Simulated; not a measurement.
The curium ion Cm+, configuration [Rn] 5f7 7s1.5 7p0.5 (fractional occupations, a model configuration).

All-electron calculation, Dirac Kohn-Sham, PBEsol, spin-unpolarised, spherical densities, finite nucleus; open shells fill j = l - 1/2 first; Fermi nuclear charge, rms radius 5.8153 fm. Program: a radial shooting solver on a logarithmic mesh with Libxc functionals.

Energy parts (eV):
part                       energy
total                  -852580.65
kinetic                1067932.34
electron-nucleus      -2221735.61
Hartree                 315109.72
exchange-correlation    -13887.11

Orbitals (lengths in bohr, moments of r in powers of bohr; <r^-3> diverges for s and p1/2; r(90%) holds 90 % of the orbital's charge):
| orbital | occ. | eigenvalue (eV) | r(90%) | <r^-3> | <1/r> | <r> | small-component weight |
|---|---|---|---|---|---|---|---|
| 1s1/2 | 2 | -128329.2 | 0.0238 | - | 132.3 | 0.01281 | 1.41e-01 |
| 2s1/2 | 2 | -24372.96 | 0.0840 | - | 33.80 | 0.05292 | 3.34e-02 |
| 2p1/2 | 2 | -23569.69 | 0.0724 | - | 33.82 | 0.04255 | 3.37e-02 |
| 2p3/2 | 4 | -18833.10 | 0.0868 | 41280 | 23.94 | 0.05334 | 2.79e-02 |
| 3s1/2 | 2 | -6244.669 | 0.204 | - | 12.24 | 0.1380 | 1.16e-02 |
| 3p1/2 | 2 | -5871.189 | 0.196 | - | 12.16 | 0.1292 | 1.15e-02 |
| 3p3/2 | 4 | -4767.751 | 0.223 | 10430 | 9.545 | 0.1486 | 9.84e-03 |
| 3d3/2 | 4 | -4172.844 | 0.199 | 1865 | 9.450 | 0.1278 | 9.74e-03 |
| 3d5/2 | 6 | -3954.414 | 0.206 | 1398 | 8.945 | 0.1334 | 9.33e-03 |
| 4s1/2 | 2 | -1638.132 | 0.428 | - | 5.255 | 0.2988 | 4.26e-03 |
| 4p1/2 | 2 | -1466.219 | 0.430 | - | 5.150 | 0.2962 | 4.17e-03 |
| 4p3/2 | 4 | -1172.268 | 0.482 | 2818 | 4.250 | 0.3338 | 3.52e-03 |
| 4d3/2 | 4 | -898.0463 | 0.487 | 477.4 | 4.075 | 0.3287 | 3.30e-03 |
| 4d5/2 | 6 | -844.7682 | 0.502 | 347.8 | 3.897 | 0.3398 | 3.15e-03 |
| 4f5/2 | 6 | -483.5784 | 0.501 | 88.19 | 3.647 | 0.3250 | 2.81e-03 |
| 4f7/2 | 8 | -469.1926 | 0.509 | 82.06 | 3.580 | 0.3304 | 2.75e-03 |
| 5s1/2 | 2 | -379.1422 | 0.866 | - | 2.365 | 0.6142 | 1.43e-03 |
| 5p1/2 | 2 | -309.9129 | 0.903 | - | 2.254 | 0.6352 | 1.33e-03 |
| 5p3/2 | 4 | -236.5877 | 1.02 | 699.6 | 1.914 | 0.7151 | 1.10e-03 |
| 5d3/2 | 4 | -134.7301 | 1.15 | 100.00 | 1.695 | 0.7901 | 8.93e-04 |
| 5d5/2 | 6 | -123.7880 | 1.19 | 71.61 | 1.625 | 0.8179 | 8.41e-04 |
| 5f5/2 | 6 | -15.4228 | 1.93 | 9.033 | 1.106 | 1.208 | 4.20e-04 |
| 5f7/2 | 1 | -14.0281 | 2.00 | 8.141 | 1.074 | 1.246 | 4.00e-04 |
| 6s1/2 | 2 | -63.7604 | 1.91 | - | 0.9954 | 1.348 | 3.51e-04 |
| 6p1/2 | 2 | -43.2141 | 2.15 | - | 0.8852 | 1.498 | 2.83e-04 |
| 6p3/2 | 4 | -31.2366 | 2.52 | 108.0 | 0.7406 | 1.744 | 2.08e-04 |
| 7s1/2 | 1.5 | -10.8247 | 4.97 | - | 0.3630 | 3.463 | 5.19e-05 |
| 7p1/2 | 0.5 | -7.0605 | 6.07 | - | 0.2966 | 4.198 | 3.45e-05 |
| 7p3/2 | 0 | -5.8135 | 6.91 | 11.84 | 0.2587 | 4.794 | 2.75e-05 |

The highest occupied level is 7p1/2 at -7.060 eV. Summed over all electrons, <r^2> = 81.22 bohr^2, which gives a Langevin (diamagnetic) susceptibility term of -64.3 x 10^-6 cm^3/mol.

Cost: the calculation behind this took 0.22 s of wall time on one thread (processor not recorded).
